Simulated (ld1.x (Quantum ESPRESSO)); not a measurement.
# PBE PAW dataset for Pr (Z = 59), scalar-relativistic all-electron reference.

Input for ld1.x (Quantum ESPRESSO) 7.5:

```
&input
   title='Pr', zed=59., rel=1, dft='PBE', iswitch=3,
   config='[Xe] 4f2 5d1 6s1.5 6p0.5',
   nld=3, rlderiv=3.40, eminld=-5.0, emaxld=5.0, deld=0.02
 /
 &inputp
   pseudotype=3, lpaw=.true., tm=.true., lloc=-1, rcloc=1.80,
   nlcc=.true., new_core_ps=.true., rcore=0.70,
   which_augfun='PSQ', rmatch_augfun=0.70,
   file_pseudopw='Pr.UPF', file_wfcaegen='ae.wfc', file_wfcncgen='nc.wfc', file_beta='beta', file_chi='chi', file_wfcusgen='us.wfc'
 /
6
5S  1  0   2.00   0.00  0.65  0.85  0.0
6S  2  0   1.50   0.00  0.65  0.85  0.0
5P  2  1   6.00   0.00  2.50  3.15  0.0
6P  3  1   0.50   0.00  2.50  3.15  0.0
5D  3  2   1.00   0.00  2.00  2.50  0.0
5D  3  2   0.00   2.90  2.00  2.50  0.0
 &test
   configts(1)='5s2 5p6 5d1 6s1.5 6p0.5'
 /
```

Command:

```bash
ld1.x < Pr.in > Pr.out
```

The program printed (shortened: banner, matrices, multipoles, cross overlaps and the repeated all-electron block are left out):

```
[... start of the log left out ...]
     s(5D/5D) =  1.000000  <r> =   2.8648  <r2> =    9.9319  r(max) =   2.1116
     s(6S/6S) =  1.000000  <r> =   4.2417  <r2> =   20.3731  r(max) =   3.6600
     s(6P/6P) =  1.000000  <r> =   5.7697  <r2> =   38.1644  r(max) =   4.7586

     ------------------------ End of All-electron run ------------------------

     --------------------- Generating PAW atomic setup --------------------

      Generating local potential from pseudized AE potential:
      Matching radius rcloc =   1.8000

      Local pseudo, rcloc= 1.818 Estimated cut-off energy=     7.53 Ry

      Computing core charge for nlcc:

       r > 0.70 : true rho core
      Core charge pseudized with two Bessel functions
      Integrated core pseudo-charge :  26.42
      Wfc-us  5S rcutus= 0.859  Estimated cut-off energy=   137.99 Ry
      Wfc-us  6S rcutus= 0.859  Estimated cut-off energy=   142.16 Ry
      Wfc-us  5P rcutus= 3.150  Estimated cut-off energy=     8.87 Ry
      Wfc-us  6P rcutus= 3.150  Estimated cut-off energy=    16.61 Ry
      Wfc-us  5D rcutus= 2.515  Estimated cut-off energy=    17.86 Ry
      Wfc-us  5D rcutus= 2.515  Estimated cut-off energy=    32.90 Ry

     Required augmentation: PSQ   radius:    0.700000

     Q pseudized with Bessel functions
     Expected ecutrho=    1038.3231 due to l1=  2   l2=  2

 %%%%%%%%%%%%%%%%%%%%%%%%%%%%%%%%%%%%%%%%%%%%%%%%%%%%%%%%%%%%%%%%%%%%%%%%%%%%%%
     Error in routine new_paw_hamiltonian (1):
     negative rho
 %%%%%%%%%%%%%%%%%%%%%%%%%%%%%%%%%%%%%%%%%%%%%%%%%%%%%%%%%%%%%%%%%%%%%%%%%%%%%%

     stopping ...
```

The run stopped because the spherical valence density built from the smooth waves and the augmentation charge turned negative at some radius.

The run took about 0.26 s on one core of a shared server CPU.
